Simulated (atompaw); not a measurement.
PBE PAW (atompaw) dataset for promethium, scalar-relativistic all-electron reference.

Pm, PAW, made with atompaw 4.2.0.5 (PBE, scalar-relativistic). Core [Kr] 4d10 4f4, reference 5s2 5p6 5d2 6s1 6p0. Waves: 5s (bound): rc 1.90 bohr; 6s (bound): rc 3.00 bohr; 5p (bound): rc 1.95 bohr; 6p (bound, empty): rc 3.00 bohr; 5d (bound): rc 3.00 bohr; 5d channel at 0.75 Ry: rc 3.00 bohr. Local part: troulliermartins scheme with l = 3 at 0 Ry, radius 2.70 bohr. Core correction: smooth core density matched at 2.85 bohr. Augmentation charge: gaussian compensation charge, radius 3.00 bohr; PAW radius 3.00 bohr; waves and projectors: custom rrkj vanderbiltortho.

All-electron outer shells of the reference configuration (PBE, scalar-relativistic, ld1.x):

| shell | level (eV) | outermost node (bohr) | outermost maximum (bohr) |
| --- | --- | --- | --- |
| 4d | -127.76 | 0.29 | 0.60 |
| 5s | -43.66 | 0.70 | 1.27 |
| 5p | -23.91 | 0.75 | 1.44 |
| 4f | -5.94 | – | 0.62 |
| 6s | -3.42 | 1.71 | 3.63 |
| 5d | -1.94 | 0.85 | 2.09 |
| 6p | -1.08 | 2.05 | 5.02 |

**Question.** Does the generator finish with these settings?

**Answer.** No. atompaw 4.2.0.5 stopped with "atompaw: The overlap operator has at least one negative eigenvalue!": the overlap operator built from these waves and projectors is not positive definite.

Cost: the atompaw run behind this lasted 8.7 s of wall time on one thread (processor not recorded).
